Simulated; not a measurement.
Results of a calculation; reference values are marked as such.
Bh VI, 102 electrons, occupied as [Hg] 5f14 6p5 6d3 (not the ground configuration).

Code: a radial shooting solver on a logarithmic mesh with Libxc functionals. Model: scalar-relativistic Kohn-Sham, PBE, spin-polarised, spherical densities, finite nucleus; open shells are filled with parallel spins first (spin-orbit coupling, left out, can overturn this in heavy ions); Fermi nuclear charge, rms radius 5.97 fm (estimated from 0.836 A^(1/3) + 0.57 fm).

Energy parts (eV):
part                       energy
total                 -1128542.89
kinetic                1439357.35
electron-nucleus      -2953060.22
Hartree                 402121.20
exchange-correlation    -16961.21

Orbitals (lengths in bohr, moments of r in powers of bohr; r(90%) holds 90 % of the orbital's charge):
| orbital | occ. | eigenvalue (eV) | r(90%) |
|---|---|---|---|
| 1s up | 1 | -169924.2 | 0.0202 |
| 1s down | 1 | -169924.2 | 0.0202 |
| 2s up | 1 | -33876.54 | 0.0707 |
| 2s down | 1 | -33876.40 | 0.0707 |
| 2p up | 3 | -26270.54 | 0.0725 |
| 2p down | 3 | -26270.38 | 0.0725 |
| 3s up | 1 | -8999.283 | 0.172 |
| 3s down | 1 | -8999.211 | 0.172 |
| 3p up | 3 | -6954.567 | 0.187 |
| 3p down | 3 | -6954.493 | 0.187 |
| 3d up | 5 | -5587.752 | 0.177 |
| 3d down | 5 | -5587.641 | 0.177 |
| 4s up | 1 | -2539.774 | 0.356 |
| 4s down | 1 | -2539.628 | 0.356 |
| 4p up | 3 | -1876.623 | 0.397 |
| 4p down | 3 | -1876.484 | 0.397 |
| 4d up | 5 | -1355.804 | 0.419 |
| 4d down | 5 | -1355.645 | 0.419 |
| 4f up | 7 | -853.7524 | 0.415 |
| 4f down | 7 | -853.6017 | 0.415 |
| 5s up | 1 | -667.1226 | 0.698 |
| 5s down | 1 | -666.7813 | 0.698 |
| 5p up | 3 | -449.7875 | 0.807 |
| 5p down | 3 | -449.4955 | 0.807 |
| 5d up | 5 | -264.8563 | 0.938 |
| 5d down | 5 | -264.5228 | 0.936 |
| 5f up | 7 | -95.2871 | 1.26 |
| 5f down | 7 | -94.4340 | 1.25 |
| 6s up | 1 | -156.4554 | 1.48 |
| 6s down | 1 | -154.6707 | 1.46 |
| 6p up | 3 | -101.5589 | 1.84 |
| 6p down | 2 | -98.7337 | 1.83 |
| 6d up | 3 | -57.0383 | 2.49 |
| 6d down | 0 | -53.7756 | 2.52 |

The highest occupied level is 6d up at -57.038 eV. The electron density at the nucleus is 2.567e+07 e/bohr^3 (large components only).

The run behind this took 0.47 s of wall time on one thread (processor not recorded).
